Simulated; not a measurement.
Worked example: the step energy

An elementary step of CH10N2Si, singlet (SiNH₅ ([NH2][SiH3]) + CH₅N ([CH3][NH2]) → CH₈N₂Si ([CH3][NH][SiH2][NH2]) + H₂; Si–H, H–N broken or loosened, Si–N, H–H formed or tightened). “Start” and “end” are the PBE0-D4/def2-TZVP structures reached by relaxing down either side of its saddle point, with the molecules still in contact.

Computed with an electronic-structure code (basis: def2-TZVPP and def2-QZVPP); correlated methods freeze the cores.

Energies in eV:

| quantity | end | start |
| --- | --- | --- |
| Hartree–Fock, triple zeta (X = 3) | -12017.02897 | -12016.68671 |
| Hartree–Fock, quadruple zeta (X = 4) | -12017.51126 | -12017.15447 |
| MP2 correlation, X = 3 | -20.88494 | -20.80797 |
| MP2 correlation, X = 4 | -22.33101 | -22.23920 |
| CCSD(T) correlation, X = 3 | -23.04178 | -23.03670 |

Work out the step energy at the basis limit: extrapolate Hartree–Fock as E(X) = E∞ + A exp(−7.88 √X) and the MP2 correlation as E(X) = E∞ + B X^−2.97 (the exponents that Neese and Valeev fitted for def2-TZVPP and QZVPP), then add CCSD(T) − MP2 in triple zeta.

Each step is linear, so take the differences first (end − start): Hartree–Fock -0.34226 (X = 3) and -0.35679 (X = 4); MP2 correlation -0.07697 and -0.09181; CCSD(T) correlation -0.00508.
Two points give E∞ = E(4) + w [E(4) − E(3)], with w = 1/(exp(7.88 (2 − √3)) − 1) = 0.1377 for Hartree–Fock and w = 1/((4/3)^2.97 − 1) = 0.7407 for the correlation.
Hartree–Fock: -0.35679 + 0.1377 × (-0.01453) = -0.3588 eV.
MP2 correlation: -0.09181 + 0.7407 × (-0.01484) = -0.1028 eV.
CCSD(T) − MP2: -0.00508 − (-0.07697) = 0.0719 eV.
Sum: -0.3588 + (-0.1028) + 0.0719 = -0.3897 eV, or -8.99 kcal/mol. Plain CCSD(T) in triple zeta gives -0.3473 eV, so the larger basis shifts the result by -0.0424 eV.

T1 diagnostic: at most 0.011.

Labels in which every atom is bracketed show which atoms are joined, not bond orders.

For scale, one of the runs: CCSD(T)/def2-TZVPP, 275 basis functions, launched by `dft run in.yaml --threads 8 --pin off --events-out ev --progress --plain --max-ram 19148MiB`. The run took 99 s on 8 CPU threads of an Arm Neoverse V1 (shared host), with 7.6 GiB of host memory at its peak.
